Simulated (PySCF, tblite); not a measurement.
Isomers of C4H9FOSi2. Level: GFN2-xTB in tblite, geometry and Hessian alike; calculated harmonic values, unscaled, isolated species. This tight-binding method is rough: wavenumbers can miss measured ones by several per cent, in bad cases by 10 to 20. Modes of hydrogen on silicon can be 10 to 20 % off. One conformer each.

Electronic energies: PBE0/pcSseg-1 single points on the GFN2-xTB geometries (PySCF, gas phase).

| SMILES | electronic energy, lowest = 0 (kJ/mol) |
| --- | --- |
| C#C[Si@@](F)(CC)[SiH2]O | 4.4 |
| C#C[C@@](F)(C[SiH3])[SiH2]O | 249.0 |
| O=C[SiH2]C/C([SiH3])=C\F | 265.4 |
| C[C@H]1OC([SiH3])=C1[SiH2]F | 126.0 |
| COC1=C(C)[Si@@H](F)[SiH2]1 | 63.0 |
| C=C[Si@H](F)C(=C)O[SiH3] | 31.8 |
| O=C(/C=C/F)[SiH2]C[SiH3] | 217.2 |
| F[Si@H]1C=C([SiH3])OCC1 | 0.0 |

Problem. How do GFN2-xTB zero-point energies change the relative energies?

Solution. 
```
                     SMILES  ZPE (kJ/mol)  of it from modes above 1550 cm⁻¹  electronic (kJ/mol)  with ZPE, lowest = 0 (kJ/mol)  lowest mode (cm⁻¹)  rings
    F[Si@H]1C=C([SiH3])OCC1         305.0                             153.4                  0.0                            0.0                  59      1
    C#C[Si@@](F)(CC)[SiH2]O         307.0                             171.8                  4.4                            6.4                  19      0
   C=C[Si@H](F)C(=C)O[SiH3]         295.2                             166.8                 31.8                           21.9                  28      0
 COC1=C(C)[Si@@H](F)[SiH2]1         306.8                             156.1                 63.0                           64.7                  45      1
C[C@H]1OC([SiH3])=C1[SiH2]F         295.5                             150.1                126.0                          116.5                  23      1
   O=C(/C=C/F)[SiH2]C[SiH3]         287.6                             159.7                217.2                          199.7                  18      0
C#C[C@@](F)(C[SiH3])[SiH2]O         284.9                             159.9                249.0                          228.9                  42      0
   O=C[SiH2]C/C([SiH3])=C\F         288.3                             158.1                265.4                          248.7                  30      0
```

The zero-point energies span 22.1 kJ/mol, from `C#C[C@@](F)(C[SiH3])[SiH2]O` to `C#C[Si@@](F)(CC)[SiH2]O`. The order is unchanged.

Problem. And how do the electronic energies of GFN2-xTB itself compare?

Solution. `F[Si@H]1C=C([SiH3])OCC1` 29.7; `C#C[Si@@](F)(CC)[SiH2]O` 68.1; `C=C[Si@H](F)C(=C)O[SiH3]` 0.0; `COC1=C(C)[Si@@H](F)[SiH2]1` 125.4; `C[C@H]1OC([SiH3])=C1[SiH2]F` 74.4; `O=C(/C=C/F)[SiH2]C[SiH3]` 296.0; `C#C[C@@](F)(C[SiH3])[SiH2]O` 195.0; `O=C[SiH2]C/C([SiH3])=C\F` 315.3 kJ/mol, lowest = 0. Against the energies above, taken from the same isomer `F[Si@H]1C=C([SiH3])OCC1`, the largest difference is 83.7 kJ/mol.

Problem. What do entropy and thermal enthalpy add at 298.15 K and 1 bar (rigid rotor, harmonic oscillator, one conformer each)?

Solution. 
```csv
SMILES,point group,symmetry number,S (J/(mol K)),H − H(0) (kJ/mol),ZPE + H − H(0) − TS (kJ/mol)
F[Si@H]1C=C([SiH3])OCC1,C1,1,416.7,29.55,210.3
C=C[Si@H](F)C(=C)O[SiH3],C1,1,462.6,33.95,191.2
COC1=C(C)[Si@@H](F)[SiH2]1,C1,1,439.8,32.63,208.3
C#C[C@@](F)(C[SiH3])[SiH2]O,C1,1,457.3,34.79,183.4
O=C[SiH2]C/C([SiH3])=C\F,C1,1,439.8,32.41,189.6
```

Not tabulated: `C#C[Si@@](F)(CC)[SiH2]O` (lowest mode only 19 cm⁻¹); `C[C@H]1OC([SiH3])=C1[SiH2]F` (lowest mode only 23 cm⁻¹); `O=C(/C=C/F)[SiH2]C[SiH3]` (lowest mode only 18 cm⁻¹).

Wall time of the runs with 17 atoms in the input: PBE0/pcSseg-1 NMR shielding in PySCF (8 runs), 30 to 92 s each. They ran on one thread of various Arm Neoverse and Intel Xeon processors. Each time covers all that its run computed. The hosts were shared, so the times are rough.
